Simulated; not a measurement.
`C[O][SnH]([CH3])[OH]` and `C[O][SnH]([OH])[Br]` differ in one atom or group.

PBE0-D4/def2-TZVP geometries, multiplicity 1. Each molecule was computed in one conformer, which needn't be the lowest.

Elements past krypton have def2 core potentials. Scalar relativity is left out up to krypton.

```tsv
property	`C[O][SnH]([CH3])[OH]`
HOMO energy (PBE/def2-TZVPP) / eV	-5.95
HOMO–LUMO gap (B3LYP/def2-TZVPP) / eV	6.85
LUMO energy (B3LYP/def2-TZVPP) / eV	-0.42
HOMO energy (B3LYP/def2-TZVPP) / eV	-7.27
LUMO energy (PBE/def2-TZVPP) / eV	-1.03
HOMO energy (PBE0/def2-TZVPP) / eV	-7.51
```

(1) What does the change do to each property? (An estimate is asked.)

## Answers

(1) The program gave:
```tsv
property	`C[O][SnH]([OH])[Br]`	shift
HOMO energy (PBE/def2-TZVPP) / eV	-6.55	-0.60
HOMO–LUMO gap (B3LYP/def2-TZVPP) / eV	6.11	-0.74
LUMO energy (B3LYP/def2-TZVPP) / eV	-1.78	-1.36
HOMO energy (B3LYP/def2-TZVPP) / eV	-7.90	-0.63
LUMO energy (PBE/def2-TZVPP) / eV	-2.39	-1.36
HOMO energy (PBE0/def2-TZVPP) / eV	-8.14	-0.63
```

With PBE0 the HOMO falls by 0.63 eV and the LUMO falls by 1.40 eV, so the gap narrows by about 0.77 eV. PBE moves the HOMO by -0.60 eV and ωB97M-V by -0.63 eV.

B3LYP here is the variant with VWN-RPA as its local correlation; programs differ in this.

Spin–orbit coupling is left out; it splits and shifts lone-pair levels of the heavy atoms by tenths of an eV.

Positive LUMOs are unbound, so they and the gaps depend on the basis.

Wall times of runs on species here (10 to 13 atoms): wB97M-V/def2-TZVPP single point (2 runs), 18 to 23 s each on 2 threads, plus one NVIDIA H100 GPU for one of the runs; PBE0-D4/def2-TZVP relaxation (2 runs), 50 s to 2.2 min each on one NVIDIA H100 GPU, with 2 threads. The processor was AMD EPYC 7R13. The hosts and some GPUs were shared, so the times are rough. The program was a development build.
